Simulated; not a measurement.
Values are calculated unless marked as measured or tabulated.
Problem. Neutral mendelevium: order these configurations by energy. Code: a radial shooting solver on a logarithmic mesh with Libxc functionals. Model: scalar-relativistic Kohn-Sham, r2SCAN, spin-polarised, spherical densities, finite nucleus; meta-GGA in the generalised Kohn-Sham scheme; Fermi nuclear charge, rms radius of each element as measured or else 0.836 A^(1/3) + 0.57 fm. Open shells are filled with parallel spins first. [Rn] 5f12 6d1 7s2; [Rn] 5f12 7s2 7p1; [Rn] 5f13 6d1 7s1; [Rn] 5f13 7s1 7p1; [Rn] 5f13 7s2; [Rn] 5f14 7s1.

Solution. From the lowest, in eV above it: [Rn] 5f13 7s2 0.000; [Rn] 5f14 7s1 0.379; [Rn] 5f13 7s1 7p1 2.730; [Rn] 5f13 6d1 7s1 3.081; [Rn] 5f12 6d1 7s2 6.556; [Rn] 5f12 7s2 7p1 7.365.

Timing: 6 timed runs behind this needed 0.71 to 7.2 s of wall time each (median 0.75 s), on one thread (processor not recorded).
